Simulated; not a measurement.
Values are calculated unless marked as measured or tabulated.
All-electron atom: the curium ion Cm3+ in [Rn] 5f7.

Level of theory: scalar-relativistic Kohn-Sham, BLYP, spin-polarised, spherical densities, finite nucleus; open shells are filled with parallel spins first (spin-orbit coupling, left out, can overturn this in heavy ions); Fermi nuclear charge, rms radius 5.8153 fm (a radial shooting solver on a logarithmic mesh with Libxc functionals).

Energy parts (hartree):
part                       energy
total                 -31199.3906
kinetic                37334.2025
electron-nucleus      -79471.5690
Hartree                11448.5798
exchange-correlation    -510.6039

Orbitals (lengths in bohr, moments of r in powers of bohr; <r^-3> diverges for s and p1/2; r(max) is where P^2 peaks):
orbital  occ.  eigenvalue (hartree)  <r^-3>       <r^4>    r(max)      <r^2>
1s down     1             -4730.966       -   1.557e-07  0.007511  0.0002317
1s up       1             -4730.966       -   1.557e-07  0.007511  0.0002317
2s up       1             -900.1881       -  0.00002087   0.04519   0.003441
2s down     1             -900.1872       -  0.00002086   0.04519   0.003441
2p up       3             -736.8892   57060  0.00001984   0.03909   0.003148
2p down     3             -736.8883   57060  0.00001984   0.03909   0.003148
3s up       1             -231.1585       -   0.0007340    0.1283    0.02205
3s down     1             -231.1276       -   0.0007339    0.1282    0.02205
3p up       3             -186.2696   14070   0.0009043    0.1321    0.02404
3p down     3             -186.2371   14070   0.0009042    0.1321    0.02404
3d up       5             -149.7274    1502   0.0007023    0.1082    0.02010
3d down     5             -149.7019    1502   0.0007021    0.1082    0.02009
4s up       1             -61.08850       -     0.01450    0.2849     0.1008
4s down     1             -61.06849       -     0.01450    0.2849     0.1008
4p up       3             -46.44265    3786     0.02057    0.3065     0.1190
4p down     3             -46.42600    3784     0.02056    0.3065     0.1190
4d up       5             -32.54991   371.5     0.02552    0.3091     0.1291
4d down     5             -32.53143   371.3     0.02547    0.3092     0.1291
4f up       7             -18.15220   84.55     0.02744    0.2662     0.1250
4f down     7             -18.12266   84.54     0.02733    0.2663     0.1249
5s up       1             -14.62640       -      0.2480    0.5857     0.4213
5s down     1             -14.52890       -      0.2454    0.5847     0.4191
5p up       3             -10.00922   937.5      0.4137    0.6529     0.5393
5p down     3              -9.88322   947.3      0.4091    0.6513     0.5360
5d up       5              -5.37384   76.31      0.8151    0.7324     0.7367
5d down     5              -5.22416   77.21      0.8106    0.7298     0.7332
6s up       1              -2.98163       -       5.648     1.230      1.990
6s down     1              -2.84599       -       5.938     1.235      2.035
6p up       3              -1.85589   156.4       13.43     1.472      3.024
6p down     3              -1.75667   146.9       14.68     1.489      3.149
5f up       7              -1.17475   8.763       5.782    0.9182      1.706
5f down     0              -1.02931   8.472       7.181    0.9176      1.847

The highest occupied level is 5f up at -31.967 eV. The electron density at the nucleus is 9.655e+06 e/bohr^3 (large components only). Spin moment in Bohr magnetons: 7. The spin density at the nucleus is -22.94 e/bohr^3 (1s 0.05, 2s -3.21, 3s -23.67, 4s 22.66, 5s -90.02, 6s 71.25). The density falls to 0.001 e/bohr^3 at r = 3.45 bohr. Summed over all electrons, <r^2> = 50.28 bohr^2, which gives a Langevin (diamagnetic) susceptibility term of -39.8 x 10^-6 cm^3/mol. For comparison, the ionisation energy in NIST's Atomic Spectra Database is 37.7 eV (semi-empirical). In exact Kohn-Sham theory the highest level is minus the ionisation energy, but local and semilocal functionals leave it too shallow, through self-interaction and a potential that decays too fast; potentials with the right tail come closer.

The calculation behind this took 0.28 s of wall time on one thread (processor not recorded).
